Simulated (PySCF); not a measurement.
Compound: cycloundecanone, C11H20O.
SMILES with atom numbers: `[O:1]=[C:2]1[CH2:3][CH2:4][CH2:5][CH2:6][CH2:7][CH2:8][CH2:9][CH2:10][CH2:11][CH2:12]1` (hydrogens: H13, H14 on C3; H15, H16 on C4; H17, H18 on C5; H19, H20 on C6; H21, H22 on C7; H23, H24 on C8; H25, H26 on C9; H27, H28 on C10; H29, H30 on C11; H31, H32 on C12)

Structure used (PBE0-D3(BJ)/def2-SVP), in Å, numbered top down from 1:
```
atom  x, y, z in Å
O1    -0.836   -1.465    1.623
C2    -1.156   -1.320    0.465
C3    -0.384   -1.975   -0.659
C4     1.011   -2.456   -0.273
C5     1.931   -1.362    0.269
C6     2.184   -0.178   -0.677
C7     2.128    1.188    0.010
C8     0.756    1.570    0.568
C9    -0.317    1.741   -0.501
C10   -1.728    2.006    0.015
C11   -2.387    0.877    0.810
C12   -2.380   -0.490    0.115
H13   -0.360   -1.288   -1.520
H14   -1.004   -2.825   -1.002
H15    0.912   -3.240    0.495
H16    1.468   -2.936   -1.155
H17    1.498   -1.003    1.213
H18    2.893   -1.823    0.548
H19    3.166   -0.291   -1.164
H20    1.458   -0.190   -1.507
H21    2.865    1.205    0.832
H22    2.455    1.965   -0.704
H23    0.847    2.514    1.133
H24    0.436    0.818    1.307
H25   -0.023    2.570   -1.169
H26   -0.341    0.852   -1.153
H27   -1.724    2.915    0.642
H28   -2.371    2.243   -0.850
H29   -3.427    1.172    1.019
H30   -1.909    0.747    1.795
H31   -3.237   -1.082    0.480
H32   -2.504   -0.393   -0.976
```

Computed, not measured: PySCF 2.14.0, density-fitted response routines, TDDFT CAM-B3LYP/def2-SVPD, vertical, gas phase, core orbitals frozen in the response.

Ground-to-excited transition dipoles (e·a0, same axes as the geometry; the sign carries no meaning), for the states with f of 0.002 or more among the lowest 8:

| state | E (hartree) | μx | μy | μz |
| --- | --- | --- | --- | --- |
| S2 | 0.2627 | -0.169 | 0.109 | 0.080 |
| S3 | 0.2826 | 0.084 | -0.028 | -0.129 |
| S4 | 0.2836 | 0.056 | -0.150 | 0.003 |
| S5 | 0.2878 | 0.163 | -0.156 | -0.056 |
| S6 | 0.2895 | -0.112 | 0.231 | 0.210 |
| S7 | 0.2913 | 0.094 | -0.158 | 0.178 |
| S8 | 0.2957 | 0.143 | -0.019 | 0.167 |

**Question.** Work out the oscillator strengths.

**Answer.** f = (2/3) ΔE |μ|² with ΔE in hartree (27.2114 eV).

```tsv
state	|μ|² (au)	|μ| (D)	f
S2	0.047	0.55	0.008
S3	0.025	0.40	0.005
S4	0.026	0.41	0.005
S5	0.054	0.59	0.010
S6	0.110	0.84	0.021
S7	0.066	0.65	0.013
S8	0.049	0.56	0.010
```

**Question.** What angle do the transition dipoles of S5 and S7 make?

**Answer.** |cos θ| = |μa·μb| / (|μa| |μb|) = 0.50, so θ ≈ 60° (taken between 0 and 90°, since the signs are arbitrary).

**Question.** What peak molar absorption coefficient would the strongest computed level give as a lone Gaussian band 0.5 eV wide at half height?

**Answer.** ε(max) = 2.175×10⁸ f / FWHM, with the width in cm⁻¹. S6: 2.175×10⁸ × 0.0213 / 4033 ≈ 1100 L mol⁻¹ cm⁻¹.

One conformer stands for the species.

Time and hardware: the TDDFT CAM-B3LYP/def2-SVPD run behind this (32 atoms in its input) needed 6.8 min of wall time on one thread of Intel Xeon Platinum 8488C, with a peak memory of 3 GiB. The host was shared with other jobs, which can slow a run.
